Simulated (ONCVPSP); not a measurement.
PBEsol ONCV dataset for Fm (Z = 100), scalar-relativistic all-electron reference.

fermium, optimised norm-conserving Vanderbilt (ONCV), made with ONCVPSP 4.0.1 (PBEsol, scalar-relativistic). Core [Xe] 4f14 5d10, reference 5f11 6s2 6p6 6d1 7s2. Waves: 6s+7s: rc 2.35 bohr, ncon 4, nbas 8, qcut 6.8 1/bohr, 2 projectors; 6p: rc 1.95 bohr, ncon 4, nbas 7, qcut 6 1/bohr, 2 projectors, debl 2.8 Ha; 6d: rc 3.35 bohr, ncon 4, nbas 8, qcut 4.2 1/bohr, 3 projectors, debl 3.5 Ha; 5f: rc 1.05 bohr, ncon 4, nbas 7, qcut 11.2 1/bohr, local. Local part: the f channel. Core correction: Teter function, parameters optimised by the program.

(1) Estimate the cutoffs (Ha) at which the residual kinetic energy of the hardest occupied pseudo-wave falls to 1 and 0.1 mHa per electron.

(2) Does the potential have ghost states?

(3) Which valence shell sets the plane-wave cutoff?

Answers

(1) 155 Ha and 187 Ha.

(2) Ghosts flagged at negative energy: s at -407.2 eV, p at -86.6 eV; GHOST(+) flagged for d at 137.4 eV. A true bound ghost makes a file unfit for plane-wave use.

(3) 5f: 155 Ha for 1 mHa per electron, against 14 Ha for 6p.

Its largest configuration-test error is -101 meV (5f12 6s2 6p6 6d0 7s2). 1 of 4 tests not solved or not reliable.

Time and hardware: the ONCVPSP run behind this took 13 s (wall time) on one thread (processor not recorded).
